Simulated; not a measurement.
Program: an electronic-structure code.

Input file:

```yaml
crystal:
  periodic: [false, false, false]
  atoms:
    - { symbol: Al, position_ang: [0.024143, 0.024822, 0.084873] }
    - { symbol: O, position_ang: [0.178293, -0.395905, 1.732435] }
    - { symbol: Si, position_ang: [-1.287761, -0.480952, 2.61537] }
    - { symbol: H, position_ang: [-2.232058, -1.467227, 2.085806] }
    - { symbol: H, position_ang: [-0.94175, -0.880421, 3.97423] }
    - { symbol: H, position_ang: [-1.991851, 0.800932, 2.691122] }
    - { symbol: H, position_ang: [1.248154, 0.124587, -0.780976] }
    - { symbol: F, position_ang: [0.174143, 0.124822, 0.084873] }
basis:
  gaussian: { orbitals: STO-3G }
hamiltonian:
  xc: pbe
  dispersion: d4
md:
  timestep: 0.25
  n_steps: 25
  ensemble: nvt_langevin
  temperature: 300.0
  initial_velocities: maxwell_boltzmann
  seed: 849956
  friction: 0.02
```

Command:

```bash
$ dft run input.yaml --threads 1 --pin off --max-ram 2048MiB --backend cpu --events-out ev --progress --plain --runs-dir out
```

Problem. Is this a sound run?

Solution. The last atom was typed 0.18 Å from the first. The program accepted the input, but its numbers aren't properties of this system. The calculation hadn't finished when its time ran out.

```
md step     0: t =     0.00 fs  T =   262.5 K  F+E_penalty+E_count = -15246.01994947 eV  E_kin = 0.271446 eV  (27 SCF iters)
md step     1: t =     0.25 fs  T = 8393092.6 K  F+E_penalty+E_count = -19034.37059289 eV  E_kin = 8679.129168 eV  (58 SCF iters)
[... lines left out ...]
Error: SIGTERM received: run cancelled behind 519 evaluations of the mean field
```

Timing: the PBE-D4/STO-3G dynamics run behind this (8 atoms in its input) was stopped at its time limit after 90 s of wall time on one thread of Arm Neoverse V1, with a peak memory of 0.088 GiB. The host was shared with other jobs. The program was a development build.
